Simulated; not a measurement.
One composition, many first guesses: [SiH2]+. Multiplicity 2 throughout.

Level of theory: PBE/def2-TZVP, unrestricted as run.

```
      start                                                                        first stationary point         final structure  point group  ΔE (kcal/mol)
-  --------  --------------------------------------------------------------------------------------------  ----------------------  -----------  -------------
A    linear  first-order saddle (D∞h; linear; against the end: sorted bond angles differing by up to 60°)  same bonds, bent, 120°          C2v            0.0
B  bent 120                                                                                       minimum  same bonds, bent, 120°          C2v            0.0
C  bent 150                                                                                       minimum  same bonds, bent, 120°          C2v            0.0
D   bent 90                                                                                       minimum  same bonds, bent, 120°          C2v            0.0
```

A symmetric start tends to keep its symmetry and may stop on a saddle point; such points were followed down their imaginary modes. ΔE is the electronic energy of the final structure above the lowest one found. Bonds are judged by distance (1.2 times the sum of covalent radii, 1.32 for bridging hydrogen, 1.5 where pieces are held stiffly; atoms across a flat four-ring of two O, N, S or halogen bridges, and doubly bridged s-block atoms, are not joined). A few starts can't show that the lowest structure is among them.
A: Runs at its linear first point give bends that are not degenerate, as for one component of a Π or Δ state.
